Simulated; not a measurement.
The radon ion Rn3+, 83 electrons, occupied as [Xe] 4f14 5d9.75 6s2 6p3 6d0.25 (fractional occupations, a model configuration). Calculated with a radial shooting solver on a logarithmic mesh with Libxc functionals: scalar-relativistic Kohn-Sham, PBE, spin-polarised, spherical densities, finite nucleus; open shells are filled with parallel spins first (spin-orbit coupling, left out, can overturn this in heavy ions); Fermi nuclear charge, rms radius 5.6915 fm.

X-ray form factor f0, the Fourier transform of the density (f0(0) = 83):

| sin(theta)/lambda (1/angstrom) | f0 (electrons) |
|---|---|
| 0.05 | 82.099 |
| 0.1 | 79.630 |
| 0.15 | 76.145 |
| 0.2 | 72.219 |
| 0.25 | 68.259 |
| 0.3 | 64.472 |
| 0.4 | 57.631 |
| 0.5 | 51.709 |
| 0.6 | 46.602 |
| 0.8 | 38.487 |
| 1 | 32.338 |
| 1.25 | 26.272 |
| 1.5 | 21.625 |
| 2 | 16.058 |

The run behind this took 0.31 s (wall time) on one thread (processor not recorded).
